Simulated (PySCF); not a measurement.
Match the calculated data to a structure.

All candidates are C3H9NOSi2.

- Rotational structure: rotational constants A, B, C: 4.004, 1.176, 1.004 GHz [PBE0-D3(BJ)/def2-SVP]
- Triplet: lowest triplet excitation (Tamm–Dancoff): 3.44 eV [TDA CAM-B3LYP/def2-SVPD]
- UV, first state: lowest singlet excitation: 4.05 eV (306 nm, f = 0.000) [TDDFT CAM-B3LYP/def2-SVPD]
- XPS: Si2p3/2 107.0, Si2p3/2 107.0, C1s 290.2, C1s 290.2, C1s 292.1, N1s 404.4, O1s 537.4, Si1s 1846.9, Si1s 1847.0 eV [ΔSCF SCAN, pcX-2 on the ionised atom, pcseg-1 elsewhere, spin-free X2C, 2p3/2 from a spin–orbit splitting computed afterwards within the 2p shell]
- UV, strongest line: among the 10 lowest singlet transitions: S10 at 7.93 eV (156 nm, f = 0.117) [TDDFT CAM-B3LYP/def2-SVPD]
- 1H NMR: chemical shifts (computed TMS as zero) by class: 8.65 (1 H), 8.64 (1 H), 5.12 (1 H), 5.09 (1 H), 4.91 (1 H), 1.12 (1 H), 1.05 (1 H), 1.02 (1 H), 1.01 (1 H) ppm [GIAO PBE0/pcSseg-1]
- 13C NMR: chemical shifts (computed TMS as zero) by class: 177.5 (1 C), 9.2 (1 C), 8.6 (1 C) ppm [GIAO PBE0/pcSseg-1]

Electronic properties: PySCF, gas phase, density fitting. Levels stand in brackets. Geometry: PBE0-D3(BJ)/def2-SVP, one conformer, isolated molecule. NMR classes are plain means over equivalent atoms (diastereotopic ones count apart unless rotation or inversion swaps them), as if these changed places fast.

Problem. Which candidate is it?
A. `O=CN/C([SiH3])=C/[SiH3]`
B. `C=N[Si@H]1CC[SiH2]O1`
C. `NC(=O)C1[SiH2]C[SiH2]1`
D. `O=CN[SiH]1C[SiH2]C1`

Solution. B. It is `C=N[Si@H]1CC[SiH2]O1`. Numbering: `[CH2:1]=[N:2][Si@H:3]1[CH2:4][CH2:5][SiH2:6][O:7]1`. Its formula, C3H9NOSi2, gives 2 degrees of unsaturation: 1 ring and 1 π bond in the structure found. 3 carbons fall into 3 classes; from least to most shielded: C=N carbon [C1] (177.5 ppm), ring sp3 carbon bound to silicon [C4] (9.2 ppm), ring sp3 carbon bound to silicon [C5] (8.6 ppm). Hydrogen classes from least to most shielded: 1 H on a C=N carbon, C1 (8.65 ppm), 1 H on a C=N carbon, C1 (8.64 ppm), 1 H on an oxygen-bound silicon, Si6 (5.12 ppm), 1 H on an oxygen-bound silicon, Si6 (5.09 ppm), 1 H on an oxygen-bound silicon, Si3 (4.91 ppm), 1 H on an sp3 carbon bound to silicon, C5 (1.12 ppm), 1 H on an sp3 carbon bound to silicon, C4 (1.05 ppm), 1 H on an sp3 carbon bound to silicon, C4 (1.02 ppm), 1 H on an sp3 carbon bound to silicon, C5 (1.01 ppm). The core levels belong to: Si2p3/2 107.0 eV, oxygen-bound silicon [Si3]; Si2p3/2 107.0 eV, oxygen-bound silicon [Si6]; C1s 290.2 eV, sp3 carbon bound to silicon [C4]; C1s 290.2 eV, sp3 carbon bound to silicon [C5]; C1s 292.1 eV, C=N carbon [C1]; N1s 404.4 eV, C=N nitrogen [N2]; O1s 537.4 eV, siloxane oxygen [O7]; Si1s 1846.9 eV, oxygen-bound silicon [Si6]; Si1s 1847.0 eV, oxygen-bound silicon [Si3]. The hole state at 292.1 eV has ⟨S²⟩ = 0.84 against 0.75, so that value is less sure. The optimised geometry has point group C1 and is an asymmetric top.

The others, at the same levels:
- `NC(=O)C1[SiH2]C[SiH2]1` fails: its computed 13C shifts are 178.5 (1 C), 23.3 (1 C), -7.4 (1 C) ppm, core binding energies are Si2p3/2 106.5 (×2), C1s 289.5, C1s 289.8, C1s 293.6, N1s 405.9, O1s 536.6, Si1s 1846.3 (×2) eV and 1H shifts are 5.00 (2 H), 4.84 (2 H), 4.30 (2 H), 1.46 (1 H), 1.32 (1 H), 0.22 (1 H) ppm.
- `O=CN/C([SiH3])=C/[SiH3]` fails: its computed 13C shifts are 160.7 (1 C), 153.8 (1 C), 113.6 (1 C) ppm, 1H shifts are 7.76 (1 H), 6.22 (1 H), 5.34 (1 H), 4.59 (3 H), 4.30 (3 H) ppm and rotational constant A is 3.648 GHz (against 4.004 GHz).
- `O=CN[SiH]1C[SiH2]C1` fails: it has 2 carbon classes against 3; its computed 13C shifts are 167.5 (1 C), -1.1 (2 C) ppm, core binding energies are Si2p3/2 106.5, Si2p3/2 106.9, C1s 289.7 (×2), C1s 293.8, N1s 405.4, O1s 537.2, Si1s 1846.4, Si1s 1846.8 eV and 1H shifts are 8.31 (1 H), 5.82 (1 H), 4.94 (1 H), 4.76 (1 H), 4.26 (1 H), 0.54 (2 H), 0.50 (2 H) ppm.

Each candidate is one conformer, not necessarily the lowest. The conformers computed, where there is a choice (atom-mapped SMILES and torsion angles):
- `[NH2:1][C:2](=[O:3])[CH:4]1[SiH2:5][CH2:6][SiH2:7]1`: N1–C2–C4–Si5 -136°, H–N1–C2–O3 180°, H–N1–C2–O3 0°
- `[O:1]=[CH:2][NH:3]/[C:4]([SiH3:5])=[CH:6]/[SiH3:7]`: O1–C2–N3–C4 0°, C2–N3–C4–Si5 -3°
- `[O:1]=[CH:2][NH:3][SiH:4]1[CH2:5][SiH2:6][CH2:7]1`: O1–C2–N3–Si4 0°, C2–N3–Si4–C5 -166°

The conformers of `C=N[Si@H]1CC[SiH2]O1` aren't listed.

Cost: 10 timed runs behind this (inputs of 16 atoms) needed 15 s to 6 min of wall time each (median 80 s), on one thread of various AMD EPYC and Arm Neoverse processors. Of these: PBE0/pcSseg-1 NMR shielding (4 runs), 15 to 60 s each; PBE0-D3(BJ)/def2-SVP geometry optimisation (2 runs), 2.9 to 3.2 min each; TDDFT CAM-B3LYP/def2-SVPD, 6 min. This isn't a like-for-like benchmark. The hosts were shared with other jobs, which can slow a run.
